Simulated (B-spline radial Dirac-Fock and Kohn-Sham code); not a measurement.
## X-ray form factors of seaborgium in several charge states

Method: configuration-average Dirac-Fock orbitals. Computed with a radial finite-basis atomic code.

Configurations: Sg⁸⁶⁺ [Ar] 3d2; Sg⁸⁸⁺ [Ne] 3s2 3p6; Sg⁸⁹⁺ [Ne] 3s2 3p5; Sg⁹⁰⁺ [Ne] 3s2 3p4. The first column is f₀ of Sg⁸⁶⁺, the others are differences from it.

```
s (Å⁻¹)   Sg⁸⁶⁺  Δ Sg⁸⁸⁺  Δ Sg⁸⁹⁺  Δ Sg⁹⁰⁺
      0  20.000   -2.000   -3.000   -4.000
    0.1  19.987   -1.998   -2.997   -3.995
    0.2  19.950   -1.992   -2.987   -3.982
    0.3  19.887   -1.981   -2.970   -3.960
    0.4  19.800   -1.967   -2.947   -3.928
    0.5  19.688   -1.948   -2.918   -3.889
    0.7  19.396   -1.900   -2.842   -3.784
    0.9  19.017   -1.837   -2.743   -3.650
    1.1  18.559   -1.761   -2.624   -3.488
    1.4  17.746   -1.628   -2.414   -3.203
```
